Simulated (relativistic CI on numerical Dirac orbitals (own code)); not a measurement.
**Radial parameters of Mc XXVIII**

Calculated at this level of theory: Dirac-Coulomb-Breit CI, orbitals from a KLI potential per configuration, model QED, unscaled Slater integrals (own radial code, finite nucleus).

Slater integrals F^k, G^k are unscaled and averaged over j, outside the closed core [Kr] 4d10 4f14 5p6 5d10; ζ comes from projecting the Hamiltonian with its Breit term on Σ l·s of the shell.

- 5s2 5f8 6s2: F^2(5f,5f) = 174130, F^4(5f,5f) = 118440, F^6(5f,5f) = 89155, ζ(5f) = 21039 cm⁻¹; <r>(5f) = 0.5873, <r^2>(5f) = 0.3922 (bohr units).
- 5s2 5f10: F^2(5f,5f) = 173150, F^4(5f,5f) = 117750, F^6(5f,5f) = 88614, ζ(5f) = 20589 cm⁻¹; <r>(5f) = 0.591, <r^2>(5f) = 0.3971 (bohr units).
- 5s2 5f9 6s: F^2(5f,5f) = 173630, F^4(5f,5f) = 118080, F^6(5f,5f) = 88875, ζ(5f) = 20814, G^3(5f,6s) = 65810 cm⁻¹; <r>(5f) = 0.5892, <r^2>(5f) = 0.3947, <r>(6s) = 0.7729, <r^2>(6s) = 0.6625 (bohr units).

Averages of the first 7 configurations, taken without configuration mixing, which lowers the lowest level and can move excited configurations by several eV; other configurations of the list can lie among them:

| Configuration | Parity | States | Average energy above the lowest level (eV) |
| --- | --- | --- | --- |
| 5s2 5f8 6s2 | even | 3003 | 29.7 |
| 5s2 5f10 | even | 1001 | 67.7 |
| 5s2 5f9 6s | odd | 4004 | 47.2 |
| 5s2 5f7 6s2 7s | odd | 6864 | 313.4 |
| 5s 5f9 6s2 | odd | 4004 | 865.9 |
| 5s 5f10 6s | even | 4004 | 880.9 |
| 5f10 6s2 | even | 1001 | 1706.9 |

Cost: the run behind this took 1.8 s (wall time) on one thread (processor not recorded).
